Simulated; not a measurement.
## Molecular dynamics of C$_{2}$H$_{10}$AlClSi

Input file:

```yaml
crystal:
  periodic: [false, false, false]
  atoms:
    - { symbol: Al, position_ang: [-0.5734, -0.2667, -0.1028] }
    - { symbol: Si, position_ang: [1.9344, 0.4718, 0.6264] }
    - { symbol: C, position_ang: [-0.2603, -0.6835, -2.0142] }
    - { symbol: C, position_ang: [-1.8593, 0.7529, 1.0037] }
    - { symbol: H, position_ang: [0.8081, -0.9837, 0.9664] }
    - { symbol: Cl, position_ang: [-0.1488, -2.4345, 1.271] }
    - { symbol: H, position_ang: [1.3445, 1.7614, 0.1804] }
    - { symbol: H, position_ang: [2.6654, 0.7811, 1.8581] }
    - { symbol: H, position_ang: [2.9544, 0.148, -0.3785] }
    - { symbol: H, position_ang: [0.197, 0.1355, -2.5778] }
    - { symbol: H, position_ang: [0.4349, -1.5311, -2.0674] }
    - { symbol: H, position_ang: [-1.1561, -0.9823, -2.5686] }
    - { symbol: H, position_ang: [-2.2793, 1.6629, 0.5675] }
    - { symbol: H, position_ang: [-2.7067, 0.1234, 1.3016] }
    - { symbol: H, position_ang: [-1.3547, 1.0446, 1.9343] }
magnetization:
  spin_polarized: true
basis:
  gaussian: { orbitals: STO-3G }
hamiltonian:
  xc: r2scan
md:
  timestep: 0.5
  n_steps: 92
  ensemble: nve
  temperature: 600.0
  initial_velocities: maxwell_boltzmann
  seed: 85271
```

Command:

```bash
$ dft run input.yaml --threads 1 --pin off --max-ram 2048MiB --backend cpu --events-out ev --progress --plain --runs-dir out
```

It starts from a rough guess of a transition structure, not a stationary point.

Output, in part (one step line in 2, the closing report, with atoms numbered from 0):

```
md step     0: t =     0.00 fs  T =   600.0 K  F+E_penalty+E_count = -28899.14334414 eV  E_kin = 1.008228 eV  conserved = -28898.13511615 eV  (27 SCF iters)
md step     2: t =     1.00 fs  T =   541.6 K  F+E_penalty+E_count = -28899.04406184 eV  E_kin = 0.910045 eV  conserved = -28898.13401703 eV  (28 SCF iters)
md step     4: t =     2.00 fs  T =   440.5 K  F+E_penalty+E_count = -28898.87144581 eV  E_kin = 0.740215 eV  conserved = -28898.13123051 eV  (28 SCF iters)
md step     6: t =     3.00 fs  T =   393.1 K  F+E_penalty+E_count = -28898.79035459 eV  E_kin = 0.660589 eV  conserved = -28898.12976602 eV  (28 SCF iters)
md step     8: t =     4.00 fs  T =   449.0 K  F+E_penalty+E_count = -28898.88579075 eV  E_kin = 0.754496 eV  conserved = -28898.13129443 eV  (27 SCF iters)
md step    10: t =     5.00 fs  T =   557.5 K  F+E_penalty+E_count = -28899.07084474 eV  E_kin = 0.936869 eV  conserved = -28898.13397528 eV  (27 SCF iters)
md step    12: t =     6.00 fs  T =   628.5 K  F+E_penalty+E_count = -28899.19126912 eV  E_kin = 1.056063 eV  conserved = -28898.13520630 eV  (26 SCF iters)
md step    14: t =     7.00 fs  T =   622.0 K  F+E_penalty+E_count = -28899.17979493 eV  E_kin = 1.045161 eV  conserved = -28898.13463437 eV  (27 SCF iters)
md step    16: t =     8.00 fs  T =   566.8 K  F+E_penalty+E_count = -28899.08581526 eV  E_kin = 0.952431 eV  conserved = -28898.13338470 eV  (27 SCF iters)
md step    18: t =     9.00 fs  T =   524.1 K  F+E_penalty+E_count = -28899.01232035 eV  E_kin = 0.880769 eV  conserved = -28898.13155133 eV  (27 SCF iters)
md step    20: t =    10.00 fs  T =   565.6 K  F+E_penalty+E_count = -28899.08118725 eV  E_kin = 0.950410 eV  conserved = -28898.13077676 eV  (27 SCF iters)
md step    22: t =    11.00 fs  T =   708.4 K  F+E_penalty+E_count = -28899.32410292 eV  E_kin = 1.190324 eV  conserved = -28898.13377854 eV  (27 SCF iters)
md step    24: t =    12.00 fs  T =   853.5 K  F+E_penalty+E_count = -28899.57075381 eV  E_kin = 1.434198 eV  conserved = -28898.13655621 eV  (27 SCF iters)
md step    26: t =    13.00 fs  T =   900.5 K  F+E_penalty+E_count = -28899.64941859 eV  E_kin = 1.513124 eV  conserved = -28898.13629461 eV  (26 SCF iters)
md step    28: t =    14.00 fs  T =   846.1 K  F+E_penalty+E_count = -28899.55603240 eV  E_kin = 1.421829 eV  conserved = -28898.13420390 eV  (26 SCF iters)
md step    30: t =    15.00 fs  T =   758.5 K  F+E_penalty+E_count = -28899.40647594 eV  E_kin = 1.274497 eV  conserved = -28898.13197854 eV  (27 SCF iters)
md step    32: t =    16.00 fs  T =   715.8 K  F+E_penalty+E_count = -28899.33368189 eV  E_kin = 1.202832 eV  conserved = -28898.13085014 eV  (27 SCF iters)
md step    34: t =    17.00 fs  T =   762.7 K  F+E_penalty+E_count = -28899.41234976 eV  E_kin = 1.281556 eV  conserved = -28898.13079399 eV  (27 SCF iters)
md step    36: t =    18.00 fs  T =   899.1 K  F+E_penalty+E_count = -28899.64298289 eV  E_kin = 1.510808 eV  conserved = -28898.13217483 eV  (26 SCF iters)
md step    38: t =    19.00 fs  T =  1073.8 K  F+E_penalty+E_count = -28899.93849550 eV  E_kin = 1.804445 eV  conserved = -28898.13405070 eV  (25 SCF iters)
md step    40: t =    20.00 fs  T =  1221.8 K  F+E_penalty+E_count = -28900.18768476 eV  E_kin = 2.053062 eV  conserved = -28898.13462254 eV  (26 SCF iters)
md step    42: t =    21.00 fs  T =  1318.0 K  F+E_penalty+E_count = -28900.35003494 eV  E_kin = 2.214704 eV  conserved = -28898.13533071 eV  (26 SCF iters)
md step    44: t =    22.00 fs  T =  1344.3 K  F+E_penalty+E_count = -28900.39556061 eV  E_kin = 2.258872 eV  conserved = -28898.13668850 eV  (26 SCF iters)
md step    46: t =    23.00 fs  T =  1287.9 K  F+E_penalty+E_count = -28900.29825298 eV  E_kin = 2.164190 eV  conserved = -28898.13406304 eV  (26 SCF iters)
md step    48: t =    24.00 fs  T =  1255.9 K  F+E_penalty+E_count = -28900.24039027 eV  E_kin = 2.110452 eV  conserved = -28898.12993805 eV  (26 SCF iters)
md step    50: t =    25.00 fs  T =  1363.2 K  F+E_penalty+E_count = -28900.42517482 eV  E_kin = 2.290769 eV  conserved = -28898.13440561 eV  (27 SCF iters)
md step    52: t =    26.00 fs  T =  1481.3 K  F+E_penalty+E_count = -28900.62732841 eV  E_kin = 2.489106 eV  conserved = -28898.13822237 eV  (27 SCF iters)
md step    54: t =    27.00 fs  T =  1480.4 K  F+E_penalty+E_count = -28900.62289134 eV  E_kin = 2.487591 eV  conserved = -28898.13530069 eV  (26 SCF iters)
md step    56: t =    28.00 fs  T =  1423.9 K  F+E_penalty+E_count = -28900.52573895 eV  E_kin = 2.392620 eV  conserved = -28898.13311905 eV  (26 SCF iters)
md step    58: t =    29.00 fs  T =  1377.4 K  F+E_penalty+E_count = -28900.44827738 eV  E_kin = 2.314591 eV  conserved = -28898.13368683 eV  (25 SCF iters)
md step    60: t =    30.00 fs  T =  1331.1 K  F+E_penalty+E_count = -28900.37037457 eV  E_kin = 2.236827 eV  conserved = -28898.13354759 eV  (25 SCF iters)
md step    62: t =    31.00 fs  T =  1289.4 K  F+E_penalty+E_count = -28900.29934526 eV  E_kin = 2.166759 eV  conserved = -28898.13258587 eV  (26 SCF iters)
md step    64: t =    32.00 fs  T =  1281.3 K  F+E_penalty+E_count = -28900.28568062 eV  E_kin = 2.153008 eV  conserved = -28898.13267218 eV  (25 SCF iters)
md step    66: t =    33.00 fs  T =  1304.2 K  F+E_penalty+E_count = -28900.32581773 eV  E_kin = 2.191629 eV  conserved = -28898.13418845 eV  (26 SCF iters)
md step    68: t =    34.00 fs  T =  1307.6 K  F+E_penalty+E_count = -28900.33408232 eV  E_kin = 2.197336 eV  conserved = -28898.13674640 eV  (26 SCF iters)
md step    70: t =    35.00 fs  T =  1216.0 K  F+E_penalty+E_count = -28900.18120953 eV  E_kin = 2.043374 eV  conserved = -28898.13783542 eV  (26 SCF iters)
md step    72: t =    36.00 fs  T =  1027.6 K  F+E_penalty+E_count = -28899.85961323 eV  E_kin = 1.726707 eV  conserved = -28898.13290594 eV  (25 SCF iters)
md step    74: t =    37.00 fs  T =   919.0 K  F+E_penalty+E_count = -28899.67303227 eV  E_kin = 1.544285 eV  conserved = -28898.12874684 eV  (25 SCF iters)
md step    76: t =    38.00 fs  T =  1007.4 K  F+E_penalty+E_count = -28899.82810833 eV  E_kin = 1.692867 eV  conserved = -28898.13524098 eV  (25 SCF iters)
md step    78: t =    39.00 fs  T =  1103.5 K  F+E_penalty+E_count = -28899.99316061 eV  E_kin = 1.854242 eV  conserved = -28898.13891898 eV  (25 SCF iters)
md step    80: t =    40.00 fs  T =  1073.2 K  F+E_penalty+E_count = -28899.93810483 eV  E_kin = 1.803305 eV  conserved = -28898.13479950 eV  (26 SCF iters)
md step    82: t =    41.00 fs  T =  1016.1 K  F+E_penalty+E_count = -28899.83962045 eV  E_kin = 1.707410 eV  conserved = -28898.13221011 eV  (25 SCF iters)
md step    84: t =    42.00 fs  T =  1014.3 K  F+E_penalty+E_count = -28899.83742459 eV  E_kin = 1.704378 eV  conserved = -28898.13304691 eV  (26 SCF iters)
md step    86: t =    43.00 fs  T =  1046.1 K  F+E_penalty+E_count = -28899.89152986 eV  E_kin = 1.757919 eV  conserved = -28898.13361063 eV  (26 SCF iters)
md step    88: t =    44.00 fs  T =  1088.7 K  F+E_penalty+E_count = -28899.96245563 eV  E_kin = 1.829504 eV  conserved = -28898.13295115 eV  (26 SCF iters)
md step    90: t =    45.00 fs  T =  1158.9 K  F+E_penalty+E_count = -28900.07973159 eV  E_kin = 1.947465 eV  conserved = -28898.13226646 eV  (26 SCF iters)
md step    92: t =    46.00 fs  T =  1275.8 K  F+E_penalty+E_count = -28900.27703671 eV  E_kin = 2.143831 eV  conserved = -28898.13320565 eV  (24 SCF iters)
Total energy: -28900.27704508 eV, -1062.0655920954 hartree
Atom 0 at    -0.668496    -0.703426    -0.036009 Å, force    -0.576369     0.361521    -0.765678 eV/Å
Atom 1 at     2.153854     0.615444     0.786204 Å, force     2.290810    -1.232047    -1.067142 eV/Å
Atom 2 at    -0.639619    -0.764618    -1.860984 Å, force    -1.786995     2.159988    -1.539015 eV/Å
Atom 3 at    -1.565376     0.687310     0.758720 Å, force    -0.268986     1.631142     1.740906 eV/Å
Atom 4 at     2.060837    -0.595564    -0.197816 Å, force     0.337372     1.878820     1.401090 eV/Å
Atom 5 at    -0.225821    -2.208549     1.129558 Å, force     0.992789    -3.024155     2.232322 eV/Å
Atom 6 at     0.954498     1.322662     0.610835 Å, force    -0.792905     0.888975    -0.472610 eV/Å
Atom 7 at     2.014400     0.105188     2.145695 Å, force     0.524517     0.101247    -0.315610 eV/Å
Atom 8 at     3.412854     1.516352     0.527866 Å, force    -2.063180    -1.541535     0.438111 eV/Å
Atom 9 at    -0.570868     0.364926    -1.929166 Å, force    -0.586285    -0.895469    -0.956169 eV/Å
Atom 10 at     0.107771    -1.083483    -2.544423 Å, force     1.349555    -1.011562    -0.243468 eV/Å
Atom 11 at    -1.621320    -1.079908    -2.338147 Å, force     1.072786     0.663652     0.845162 eV/Å
Atom 12 at    -1.393273     1.546312     0.110726 Å, force    -0.116742     0.618529     0.207419 eV/Å
Atom 13 at    -2.643298     0.596553     0.852644 Å, force    -0.483990    -0.394327    -0.354192 eV/Å
Atom 14 at    -1.256796     0.956260     1.805231 Å, force     0.107622    -0.204780    -1.151125 eV/Å
Dipole moment:     0.146264     0.529086    -0.277932 e Å
```

The run went to its last step. The conserved energy stayed within 0.42 meV per atom of its start (net change 0.13 meV per atom), so the integration is sound. The system heated up, since it started high on the potential surface and ran downhill. A run of 0.046 ps of so small a system gives no equilibrium averages. The orbitals stay closed-shell, which can raise the energy where a bond breaks towards radicals; this wasn't checked here. Limits of this set-up: minimal basis.

The step under study would form Al1–Cl6, Si2–H5 and break Al1–Si2, H5–Cl6. These pairs go: Al1–Cl6 2.60 → 1.95 Å, Si2–H5 1.87 → 1.56 Å, Al1–Si2 2.71 → 3.22 Å, H5–Cl6 1.76 → 3.10 Å. In the last frame they stand as after the step (other bonds may differ from the relaxed reactants and products). Also parted: Al1–H5 1.89 → 2.74 Å. It ends as C2H6AlCl + H4Si. Pairs count as bonded within 1.25 times the sum of covalent radii (0.12 Å more for H–H).

Last frame:

```xyz
15
Properties=species:S:1:pos:R:3
Al -0.668 -0.703 -0.036
Si 2.154 0.615 0.786
C -0.640 -0.765 -1.861
C -1.565 0.687 0.759
H 2.061 -0.596 -0.198
Cl -0.226 -2.208 1.130
H 0.955 1.323 0.611
H 2.014 0.105 2.146
H 3.413 1.516 0.528
H -0.571 0.365 -1.929
H 0.108 -1.083 -2.544
H -1.621 -1.080 -2.338
H -1.393 1.546 0.111
H -2.643 0.597 0.853
H -1.257 0.956 1.805
```

The run took 16 min on 1 thread of Arm Neoverse V1, with other jobs on the host, peak memory 0.21 GiB.
